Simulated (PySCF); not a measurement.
Spin-rotation constants: SMILES [H]B([H])([H])<-O1CCCC1, C4H11BO

Geometry:
```json
{"atom": "B1", "x (Å)": "0.458", "y (Å)": "0.871", "z (Å)": "-2.001"}
{"atom": "O2", "x (Å)": "0.289", "y (Å)": "0.590", "z (Å)": "-0.405"}
{"atom": "C3", "x (Å)": "0.995", "y (Å)": "-0.546", "z (Å)": "0.068"}
{"atom": "C4", "x (Å)": "0.473", "y (Å)": "-0.728", "z (Å)": "1.490"}
{"atom": "C5", "x (Å)": "-0.996", "y (Å)": "-0.291", "z (Å)": "1.372"}
{"atom": "C6", "x (Å)": "-1.060", "y (Å)": "0.425", "z (Å)": "0.013"}
{"atom": "H7", "x (Å)": "2.061", "y (Å)": "-0.327", "z (Å)": "0.005"}
{"atom": "H8", "x (Å)": "0.769", "y (Å)": "-1.418", "z (Å)": "-0.560"}
{"atom": "H9", "x (Å)": "0.581", "y (Å)": "-1.753", "z (Å)": "1.837"}
{"atom": "H10", "x (Å)": "1.014", "y (Å)": "-0.073", "z (Å)": "2.173"}
{"atom": "H11", "x (Å)": "-1.668", "y (Å)": "-1.148", "z (Å)": "1.385"}
{"atom": "H12", "x (Å)": "-1.278", "y (Å)": "0.372", "z (Å)": "2.188"}
{"atom": "H13", "x (Å)": "-1.602", "y (Å)": "-0.174", "z (Å)": "-0.728"}
{"atom": "H14", "x (Å)": "-1.510", "y (Å)": "1.418", "z (Å)": "0.059"}
{"atom": "H15", "x (Å)": "1.627", "y (Å)": "1.016", "z (Å)": "-2.147"}
{"atom": "H16", "x (Å)": "-0.176", "y (Å)": "1.857", "z (Å)": "-2.188"}
{"atom": "H17", "x (Å)": "0.022", "y (Å)": "-0.091", "z (Å)": "-2.562"}
```

Level of theory: PySCF 2.14.0, GIAO PBE0/def2-SVP magnetisability, rotational g tensor and spin-rotation constants, non-relativistic, gas phase. Geometry: GFN2-xTB.

Give the nuclear spin-rotation constants along the inertial axes (H = +C I·J) beside the isotropic shieldings.

Rotational constants 6.7583, 3.0559, 2.3142 GHz. A star marks the isotopologue with that one atom substituted, in its own axes.
| atom | isotope | Caa (kHz) | Cbb (kHz) | Ccc (kHz) | mean (kHz) | σ (ppm) |
| --- | --- | --- | --- | --- | --- | --- |
| B1 | 11B | 0.715 | 0.657 | 0.462 | 0.611 | 114.7 |
| H7 | 1H | -0.628 | 0.026 | -0.168 | -0.256 | 27.7 |
| H8 | 1H | -0.775 | -0.312 | 0.111 | -0.325 | 28.4 |
| H9 | 1H | -0.355 | -0.258 | -0.148 | -0.254 | 30.1 |
| H10 | 1H | -0.678 | -0.325 | 0.027 | -0.326 | 29.9 |
| H11 | 1H | -0.571 | -0.310 | -0.027 | -0.303 | 30.0 |
| H12 | 1H | -0.501 | -0.266 | -0.079 | -0.282 | 29.9 |
| H13 | 1H | -0.707 | -0.268 | 0.066 | -0.303 | 28.2 |
| H14 | 1H | -0.685 | -0.056 | -0.083 | -0.275 | 27.6 |
| H15 | 1H | -0.509 | 0.055 | -0.177 | -0.210 | 28.8 |
| H16 | 1H | -0.509 | 0.024 | -0.153 | -0.213 | 28.8 |
| H17 | 1H | -0.644 | -0.287 | 0.112 | -0.273 | 29.1 |
| O2 | 17O* | -0.348 | -0.225 | -0.311 | -0.295 | 289.0 |
| C3 | 13C* | 1.328 | 0.548 | 0.587 | 0.821 | 121.6 |
| C4 | 13C* | 0.814 | 0.378 | 0.376 | 0.523 | 171.0 |

For the geometry as given, no vibrational averaging.

Time and hardware: the PySCF run behind this (17 atoms in its input) took 35 s of wall time on one thread of Arm Neoverse N1, with a peak memory of 0.66 GiB. The host was shared with other jobs.
